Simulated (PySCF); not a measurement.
# How methods differ on the excitation energy of Ra

Ra [Rn] 7s2 (1S) → Ra [Rn] 7s1 8s1 (3S), as a difference of total energies. Calculation: PySCF 2.14, in aug-cc-pwCVTZ-X2C; the spin-free X2C one-electron Hamiltonian (Gaussian nucleus). Correlated levels: valence: [Rn] frozen. The calculations carry no spin-orbit coupling.

**Question.** Order these methods by the excitation energy they give, lowest first.
A. CCSD (valence)
B. UHF
C. SCS-MP2 (valence)
D. MP2 (valence)

**Answer.** B (20360 cm⁻¹), D (23458 cm⁻¹), A (24160 cm⁻¹), C (24441 cm⁻¹).

Errors of the correlated levels include the incompleteness of this basis and the frozen core.

With two correlated electrons CCSD is exact in that space.

For comparison: 26754 cm⁻¹ (measured; NIST levels).
